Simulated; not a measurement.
Two isomers of C2H7FOSi: A = `FCOC[SiH3]`, B = `C[SiH](O)CF`.

Computed with an electronic-structure code on PBE0-D4/def2-TZVP structures; ΔE is electronic, products minus reactants. CBS: MP2 limit from def2 TZ/QZ plus the TZ coupled-cluster correction, frozen cores. DFT in def2-TZVPP. B3LYP here is the variant with VWN-RPA as its local correlation; programs differ in this. Each species was taken in one conformer, which may not be the lowest.

A:

```xyz
12

F    -1.6770   -0.9091    0.4548
C    -1.5324    0.4399    0.7488
O    -0.2537    0.7265    1.1101
C     0.6889    0.7224    0.0405
Si    1.0954   -0.9745   -0.7223
H    -2.1769    0.6598    1.6012
H    -1.8458    0.9837   -0.1530
H     1.6102    1.1280    0.4652
H     0.3667    1.4236   -0.7432
H     1.3039   -1.9828    0.3454
H     2.3678   -0.7851   -1.4748
H     0.0530   -1.4326   -1.6729
```

B:

Z-matrix (Å, degrees):
```
C
Si 1 1.860
H 1 1.094 2 110.7
H 1 1.092 2 110.9 3 120.0
H 1 1.093 2 110.9 3 -119.6
O 2 1.649 1 112.4 3 -174.5
C 2 1.893 1 109.2 3 63.8
H 2 1.486 1 111.6 3 -56.0
H 6 0.959 2 117.1 1 -65.7
F 7 1.402 2 108.6 1 60.9
H 7 1.095 2 112.0 1 179.7
H 7 1.096 2 112.7 1 -58.6
```

(1) Which isomer does CCSD(T)/CBS put lower? Give the gap. (An estimate is asked.)

(2) Give E(B) − E(A) in kcal/mol with CCSD/def2-TZVPP, PBE-D4, B3LYP, PBE0-D4, B2PLYP, CCSD(T)/def2-TZVPP, B3LYP-D4. (Best estimate.)

Largest T1 diagnostic: 0.012.

Answers

(1) Computed: B, by 55.2 kcal/mol.

(2) The calculation gave: CCSD/def2-TZVPP -53.6, PBE-D4 -50.6, B3LYP -52.7, PBE0-D4 -52.4, B2PLYP -53.9, CCSD(T)/def2-TZVPP -53.1, B3LYP-D4 -52.6. None reverses the order clearly.

From PBE to PBE0 (25 % exact exchange), in def2-TZVPP and without D4, E(B) − E(A) moves by −1.7 kcal/mol.

Wall times of runs on species here (12 atoms): PBE-D4/def2-TZVPP single point (2 runs), 2.9 s each; PBE0-D4/def2-TZVPP single point (2 runs), 3.4 to 4 s each; B3LYP-D4/def2-TZVPP single point (2 runs), 5.5 to 6.5 s each; PBE0-D4/def2-TZVP relaxation (2 runs), 24 to 34 s each; PBE0-D4/def2-TZVP vibrational analysis, 2.9 min; CCSD(T)/def2-TZVPP single point (2 runs), 2.1 to 3.9 min each. They ran on 4 threads of Arm Neoverse V1 or Intel Xeon Platinum 8259CL. The hosts were shared with other jobs. The program was a development build.
